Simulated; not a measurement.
Input:

Input:
```yaml
crystal:
  periodic: [false, false, false]
  atoms:
    - {symbol: Ca, position_ang: [-0.00000000, -0.00000000, -0.64726545]}
    - {symbol: O, position_ang: [0.00000000, 0.00000000, 1.33220972]}
    - {symbol: H, position_ang: [0.00000000, 0.00000000, 2.28763111]}
basis:
  gaussian:
    orbitals: def2-TZVPD
hamiltonian:
  xc: {name: wB97X-V}
total_charge: -1
```

Question: Predict the final energy.

Answer: -753.37638 Eh (wB97X-V/def2-TZVPD). The basis has 85 functions.

This state (charge -1, singlet) is run at the relaxed geometry of the species with charge 0 and multiplicity 2.
